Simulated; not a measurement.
# Relative stability

Two isomers of CH$_{4}$AlNSi, closed shell, relaxed at PBE0-D4/def2-TZVP (vibrations not checked).

A:

```
8
angstrom
N -0.3392 -1.2350 1.8076
C -0.4221 -1.0160 0.6330
Si -0.9170 -0.7395 -1.0725
Al 0.1872 1.3864 -0.7708
H 0.3907 -0.9424 2.4443
H 0.0949 -1.6728 -1.6780
H -0.1066 2.2257 0.5480
H 1.1120 1.9936 -1.9116
```

B:

```
8
angstrom
N 1.9661 -2.0072 1.8949
C 1.6474 -1.1620 1.1757
Al 1.0526 0.2404 -0.0279
Si -1.3360 0.3987 -0.5231
H 2.1917 1.1752 -0.5918
H -1.8438 1.7363 -0.1075
H -1.5513 0.2694 -1.9917
H -2.1266 -0.6508 0.1715
```

Computed with an electronic-structure code (basis: def2-TZVPP); correlated methods freeze the cores. B3LYP uses VWN-RPA correlation.

Problem. Which structure is lower at CCSD(T), and by how much? (Judge from chemistry; the value comes from the calculation.)

Solution. Computed: B, by 1.851 eV (electronic energy, against the other). By their contacts, A is CH₄AlNSi ([NH][C][SiH][AlH2]) and B is CH₄AlNSi ([N][C][AlH][SiH3]).

All methods give the same order:

```csv
method,E(B) − E(A) (eV)
PBE-D4,-1.199
r2SCAN-D4,-1.392
PBE0-D4,-1.438
B3LYP-D4,-1.561
wB97M-V,-1.706
HF,-2.442
MP2,-1.885
CCSD,-2.007
CCSD(T),-1.851
```

T1 diagnostic: at most 0.019. The restricted Hartree–Fock reference is unstable towards an unrestricted one at one or more of these structures.

Labels in which every atom is bracketed show which atoms are joined, not bond orders.

Time and hardware: 12 timed runs behind this (inputs of 8 atoms) took 1 to 47 s of wall time each (median 2.8 s), on 2 threads of AMD EPYC 9R45 or Arm Neoverse V1. Among them: PBE-D4/def2-TZVPP (2 runs), 1 to 2.3 s each; CCSD(T)/def2-TZVPP (2 runs), 18 to 47 s each. Each time covers all that its run computed. The hosts were shared, so the times are rough. The program was a development build.
